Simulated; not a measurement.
Species: Po II. Configuration: [Hg] 6p3. Calculated with a radial shooting solver on a logarithmic mesh with Libxc functionals: Dirac Kohn-Sham, BLYP, spin-unpolarised, spherical densities, finite nucleus; open shells fill j = l - 1/2 first; Fermi nuclear charge, rms radius 5.5628 fm.

Unscreened Slater integrals over Kohn-Sham orbitals (cm^-1). Large and small components are both included.

integral          value
F0(6p3/2,6p3/2)   71832
F2(6p3/2,6p3/2)   38715
F0(6p3/2,6p1/2)   76037
G2(6p3/2,6p1/2)   39537
F0(6p3/2,6s1/2)   81204
G1(6p3/2,6s1/2)   46857
F0(6p3/2,5d5/2)   89401
F2(6p3/2,5d5/2)   26657
G1(6p3/2,5d5/2)  9264.1
G3(6p3/2,5d5/2)  8082.0
F0(6p1/2,6p1/2)   81358
F0(6p1/2,6s1/2)   88149
G1(6p1/2,6s1/2)   58467
F0(6p1/2,5d5/2)   99718
G3(6p1/2,5d5/2)   12599
F0(6s1/2,6s1/2)   97451
F0(6s1/2,5d5/2)  115420
G2(6s1/2,5d5/2)   23895
F0(5d5/2,5d5/2)  166020
F2(5d5/2,5d5/2)   87036
F4(5d5/2,5d5/2)   58340

Timing: the calculation behind this took 0.17 s of wall time on one thread (processor not recorded).
